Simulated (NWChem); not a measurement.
Species: C$_{2}$H$_{2}$O$_{3}$; SMILES O=C1OCO1

```xyz
7

O      0.0000     0.0000     1.7483
C      0.0000     0.0000     0.5734
O      0.0000    -1.0089    -0.3432
C      0.0000     0.0000    -1.3381
O      0.0000     1.0089    -0.3432
H     -0.9151     0.0000    -1.9501
H      0.9151     0.0000    -1.9501
```
Atoms are numbered in this order, from 1.

Level: PBE0/def2-SVP (NWChem), optimised geometry, unscaled harmonic frequencies. 

Q: List the harmonic frequencies with IR intensities, and the thermochemistry.

A: 
```csv
frequency (cm⁻¹),IR intensity (km/mol)
273,3.1
553,0.0
781,28.5
851,10.0
959,1.4
1087,121.4
1113,0.0
1145,179.8
1147,64.8
1161,10.1
1417,85.6
1530,7.4
2075,680.8
3093,29.7
3177,13.7
```

| Item | Value |
|---|---|
| zero-point energy | 29.1 kcal/mol |
| thermal correction to the enthalpy at 298.15 K (with zero-point energy) | 32.1 kcal/mol |
| heat capacity Cv | 11.9 cal/(mol K) |
| entropy at 298.15 K and 1 atm (symmetry number 2) | 64.6 cal/(mol K) |
| dipole moment | 3.80 D |

Rigid rotor and harmonic oscillator.
